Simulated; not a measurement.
Reactions of CH₆AlBrSi (`[CH3][Al]([SiH3])[Br]`).

Computed with an electronic-structure code on PBE0-D4/def2-TZVP structures; ΔE is electronic, products minus reactants. CBS: MP2 limit from def2 TZ/QZ plus the TZ coupled-cluster correction, frozen cores. For Br outer-core shells are correlated without core-valence functions, which leaves a few kJ/mol of doubt a bond. Scalar relativity is left out up to krypton. Each species was taken in one conformer, which may not be the lowest.

Question: Order these by ΔE at CCSD(T)/CBS, lowest first. (An estimate is asked.)
A. `[CH3][Al]([SiH3])[Br]` + `CO[SiH](N)F` → `[CH3][Al]([NH2])[Br]` + `CO[SiH](F)[SiH3]`
B. `[CH3][Al]([SiH3])[Br]` + `CC(C)=N` → `[CH3][AlH][Br]` + `CC(C)=N[SiH3]`
C. `[CH3][Al]([SiH3])[Br]` + `[SiH3][AlH][SH]` → `[SiH3][AlH][S][SiH3]` + `[CH3][AlH][Br]`
D. `[CH3][Al]([SiH3])[Br]` + `FC1C=C1` → `CC1(F)C=C1` + `[SiH3][AlH][Br]`
E. `[CH3][Al]([SiH3])[Br]` + `OB(Br)Br` → `[CH3][Al]([OH])[SiH3]` + `BrB(Br)Br`
F. `[CH3][Al]([SiH3])[Br]` + `O[SiH](Cl)CF` → `[CH3][Al]([OH])[Br]` + `FC[SiH]([SiH3])Cl`
G. `[CH3][Al]([SiH3])[Br]` + `C=C[Si](O)(O)O` → `C=C[Si](O)(O)O[SiH3]` + `[CH3][AlH][Br]`
H. `[CH3][Al]([SiH3])[Br]` + `C[SiH2][CH2][AlH2]` → `[CH3][Al]([AlH2])[SiH3]` + `C[SiH2]CBr`

Answer: G (-93.7 kJ/mol), C (-53.3 kJ/mol), F (-31.2 kJ/mol), B (-17.2 kJ/mol), A (-6.8 kJ/mol), D (+32.6 kJ/mol), E (+94.1 kJ/mol), H (+245.6 kJ/mol).

Largest T1 diagnostic: 0.013, for `[SiH3][AlH][S][SiH3]`.

Wall times of runs on species here (4 to 15 atoms): PBE0-D4/def2-TZVP relaxation (23 runs), 11 s to 3 min each on 2 to 4 threads, plus one NVIDIA H100 GPU for one of the runs; PBE0-D4/def2-TZVP vibrational analysis (16 runs), 54 s to 4.8 min each on 2 to 4 threads. They ran on various AMD EPYC, Arm Neoverse and Intel Xeon processors (where recorded). Some hosts and some GPUs were shared, so the times are rough. The program was a development build.
